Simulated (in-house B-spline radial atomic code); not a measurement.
## Removing one electron from the thorium ion Th⁴⁺

Closed shell [Xe] 4f14 5d10 6s2 6p6. Computed with a B-spline radial code for spherical atoms: Koopmans values of Dirac-Hartree-Fock plus a diagonal self-energy, in second order or with its direct term screened (direct RPA, with the hole-particle interaction, or full time-dependent Hartree-Fock), linearised in energy; no-pair Dirac-Coulomb Hamiltonian, finite nucleus. Shifts add to the Koopmans value (the ΔSCF shift is orbital relaxation alone); the final value takes TDHF screening with Breit and QED.

Command:
```bash
python run_mb.py task.json out
```
Settings (nuclear radius in fm, box in bohr, cutoff in hartree):
```
basis_form          2
Z                   90
core_configuration  [Xe] 4f14 5d10 6s2 6p6
rms_radius          5.7848
mass_number         232
speed_of_light      137.036
box_radius          12.128
lmax                7
intervals           62
virtual_cutoff      32400.0
```

Cost of the run: 87 s on 1 thread of AMD EPYC 9R45 (shared host).

Energies in eV:

```
subshell  Koopmans  ΔSCF shift  second order  direct RPA  hole-particle   TDHF  Breit + QED  final
   6p3/2     58.15      -0.465             ?           ?              ?      ?            ?      ?
   6p1/2     67.24      -0.634         0.523       0.661          0.317  0.341       -0.122  67.46
```

What does the self-energy do to 6p3/2?

It shifts the removal energy by 0.912 eV in second order, 0.718 with direct RPA, 0.656 with the hole-particle term and 0.711 with TDHF screening (quasi-particle weight 0.964); Breit and QED add -0.028 eV. The final value is 58.83 eV, against 58 ± 1.9 eV (NIST, tabulated theory).
